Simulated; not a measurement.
Isolated molecules relaxed with PBE0-D4/def2-TZVP; ΔE leaves out vibrations. CCSD(T)/CBS is the MP2 limit (def2-TZVPP, def2-QZVPP) plus CCSD(T) − MP2 in def2-TZVPP, frozen cores. This one scheme is used for every species. DFT in def2-TZVPP. B3LYP here is the variant with VWN-RPA as its local correlation; programs differ in this. Elements past krypton have def2 core potentials. For Sn outer-core shells are correlated without core-valence functions, which leaves a few kJ/mol of doubt a bond. Each species was taken in one conformer, which may not be the lowest.

`CB[SiH2]N` + `[OH][SnH3]` → `N[SiH2][O][SnH3]` + `BC`  (cleavage of the Si–B bond)

```json
{"level": "PBE-D4", "ΔE (kcal/mol)": "-31.1"}
{"level": "ωB97M-V", "ΔE (kcal/mol)": "-37.4"}
{"level": "PBE0", "ΔE (kcal/mol)": "-32.7"}
{"level": "B3LYP", "ΔE (kcal/mol)": "-35.4"}
```

Problem. What does CCSD(T)/CBS give? (Estimate.)

Solution. The calculation gave: -37.3 kcal/mol. The listed levels differ from it by 6.2, -0.1, 4.6, 1.9 kcal/mol.

Largest T1 diagnostic among the species: 0.014.

In def2-TZVPP, CCSD(T) changes the Hartree–Fock value by +4.2 kcal/mol (the triples alone add +0.3 kcal/mol) and MP2 changes it by +2.3 kcal/mol. The D4 term adds −1.2 kcal/mol with B3LYP and −0.6 kcal/mol with PBE0; it sums over pairs of atoms, weighted by their polarisabilities, and B3LYP, whose exchange is more repulsive, gets the larger term. From PBE to PBE0 (25 % exact exchange), in def2-TZVPP and without D4, ΔE moves by −2.3 kcal/mol.

CCSD(T)/CBS has its own doubt, a few kJ/mol and more with outer-core shells, so smaller differences from it don't rank the levels.

Wall-clock times of runs on species here (6 to 12 atoms): PBE-D4/def2-TZVPP single point (4 runs), 0.8 to 3.6 s each; wB97M-V/def2-TZVPP single point (4 runs), 3.2 to 17 s each; PBE0-D4/def2-TZVP vibrational analysis (3 runs), 21 s to 3.1 min each; CCSD(T)/def2-TZVPP single point (4 runs), 7 s to 9.4 min each. They ran on 2 to 4 threads of Arm Neoverse V1 or Arm Neoverse V2 (where recorded). Some hosts were shared, and the program was a development build.
